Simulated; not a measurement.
Values are calculated unless marked as measured or tabulated.
All-electron atom: U LVII in [Kr] (the NIST ground configuration). Level of theory: Dirac Kohn-Sham, exchange-only PBE, spin-unpolarised, spherical densities, finite nucleus; Fermi nuclear charge, rms radius 5.8571 fm (a radial shooting solver on a logarithmic mesh with Libxc functionals).

Unscreened Slater integrals over Kohn-Sham orbitals (cm^-1). Large and small components are both included.

integral           value
F0(4p3/2,4p3/2)   632800
F2(4p3/2,4p3/2)   325780
F0(4p3/2,4p1/2)   658210
G2(4p3/2,4p1/2)   320390
F0(4p3/2,4s1/2)   652620
G1(4p3/2,4s1/2)   427750
F0(4p3/2,3d5/2)   801830
F2(4p3/2,3d5/2)   234740
G1(4p3/2,3d5/2)    74635
G3(4p3/2,3d5/2)    76240
F0(4p1/2,4p1/2)   689030
F0(4p1/2,4s1/2)   681900
G1(4p1/2,4s1/2)   449210
F0(4p1/2,3d5/2)   858540
G3(4p1/2,3d5/2)    87078
F0(4s1/2,4s1/2)   675720
F0(4s1/2,3d5/2)   841910
G2(4s1/2,3d5/2)    82855
F0(3d5/2,3d5/2)  1448100
F2(3d5/2,3d5/2)   744910
F4(3d5/2,3d5/2)   480950

Cost: the run behind this needed 0.09 s (wall time) on one thread (processor not recorded).
